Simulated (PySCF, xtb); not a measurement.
CH8FN3Si, SMILES N[Si](CF)(N)N. One conformer was computed; it need not be the lowest.

Harmonic wavenumbers (cm⁻¹) from GFN2-xTB in xtb at its own minimum, in rising order: 41, 118, 166, 188, 194, 202, 231, 243, 253, 340, 542, 576, 585, 658, 738, 782, 796, 812, 864, 920, 957, 1022, 1209, 1285, 1454, 1516, 1519, 1527, 2974, 2981, 3472, 3473, 3486, 3506, 3508, 3519.

### Question
What does PBE0-D3(BJ)/def2-SVP in PySCF give at its own minimum? (The exact figures need the calculation; the answer reports its results.)

### Answer
64, 138, 188, 233, 254, 278, 292, 312, 354, 377, 397, 416, 460, 655, 724, 769, 782, 820, 862, 922, 948, 1077, 1240, 1309, 1448, 1530, 1535, 1545, 3041, 3104, 3607, 3612, 3617, 3706, 3720, 3721. Paired by order, the mean absolute difference is 66 cm⁻¹ and the zero-point energies are 66.7 and 68.7 kcal/mol.
